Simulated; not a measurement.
Results of a calculation; reference values are marked as such.
Problem. Coherent X-ray form factor from a spherical all-electron density. Level of theory: Dirac Kohn-Sham, exchange-only B88, spin-unpolarised, spherical densities, finite nucleus; Fermi nuclear charge, rms radius of each element as measured or else 0.836 A^(1/3) + 0.57 fm (a radial shooting solver on a logarithmic mesh with Libxc functionals).

sin(theta)/lambda (1/angstrom),f0 (electrons)
0.05,95.755
0.1,92.516
0.15,88.191
0.2,83.435
0.25,78.629
0.3,74.011
0.4,65.803
0.5,59.066
0.6,53.518
0.8,44.851
1,38.357
1.25,32.113
1.5,27.091
2,19.680

The species is in the configuration that NIST lists as its ground one. Which atom or ion scatters so?

Solution. The californium ion Cf+, [Rn] 5f10 7s1. Extrapolating in s^2 from the first two rows gives f0(0) = 96.8, near the electron count 97; among species with that count, the fall with angle is slower the higher Z, and the table is that of Z = 98; from so few rows the species is fixed only to a neighbour or two.

The run behind this took 0.22 s (wall time) on one thread (processor not recorded).
